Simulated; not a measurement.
Starting geometry of a relaxation: C2H4OSi (intended: SMILES OC1=C[SiH2]1), unrefined distance-geometry conformer 4.

```xyz
8

O     -1.6450     0.6743     0.8923
C     -0.3937     0.2605     0.4508
C      0.8390    -0.0886     0.7782
Si     0.5956    -0.1553    -1.0528
H     -2.4505     0.0653     0.9056
H      1.5699    -0.2507     1.5587
H      1.0527     0.9699    -1.8670
H      0.4320    -1.4753    -1.6658
```
Charge 0, spin multiplicity 1.

Question: Describe the outcome of relaxing it with PBE0/def2-TZVP, restricted.

Answer: After 10 energy evaluations the energy has fallen by 17.8 kcal/mol and the intended bonds are there. The end point (Cs): minimum.

Final geometry:
```xyz
8

O     -1.5400     0.3612     1.1946
C     -0.4400     0.1149     0.4770
C      0.8450    -0.0752     0.7705
Si     0.5491    -0.1791    -1.0098
H     -2.2904     0.4355     0.5987
H      1.4646    -0.1028     1.6562
H      0.9063     0.9181    -1.9466
H      0.5055    -1.4725    -1.7405
```

Bonds are judged by distance (1.2 times the sum of covalent radii, 1.32 for bridging hydrogen, 1.5 where pieces are held stiffly; atoms across a flat four-ring of two O, N, S or halogen bridges, and doubly bridged s-block atoms, are not joined).
